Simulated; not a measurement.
Consider the redistribution: `[OH][SnH2][CH2][SiH3]` + `B[SiH2]Br` → `[BH2][SnH2][OH]` + `[SiH3]C[SiH2]Br`.

Gas-phase electronic energies from the program, PBE0-D4/def2-TZVP geometries. CBS: MP2 limit from def2 TZ/QZ plus the TZ coupled-cluster correction, frozen cores. Functionals use def2-TZVPP. Elements past krypton have def2 core potentials. For Br, Sn outer-core shells are correlated without core-valence functions, which leaves a few kJ/mol of doubt a bond. Scalar relativity is left out up to krypton. Each species was taken in one conformer, which may not be the lowest.

Task: Is it downhill or uphill in electronic energy at CCSD(T)/CBS, and by how much? (Estimate.)

Result: Computed: Downhill: ΔE = -22.7 kJ/mol.

Task: What do these levels give: PBE-D4, r2SCAN-D4, ωB97M-V, SCS-MP2/def2-TZVPP, HF/def2-QZVPP, MP2/def2-QZVPP? (Estimate.)

Result: The calculation gave: PBE-D4 -22.7, r2SCAN-D4 -25.3, ωB97M-V -27.9, SCS-MP2/def2-TZVPP -25.0, HF/def2-QZVPP -27.2, MP2/def2-QZVPP -25.4 kJ/mol.

Largest T1 diagnostic among the species: 0.014.

Wall times of runs on species here (7 to 12 atoms): PBE-D4/def2-TZVPP single point (4 runs), 2 to 3.1 s each; CCSD(T)/def2-TZVPP single point (4 runs), 51 s to 5 min each. They ran on 2 to 4 threads of Arm Neoverse V1 or Arm Neoverse V2. The hosts were shared with other jobs. The program was a development build.
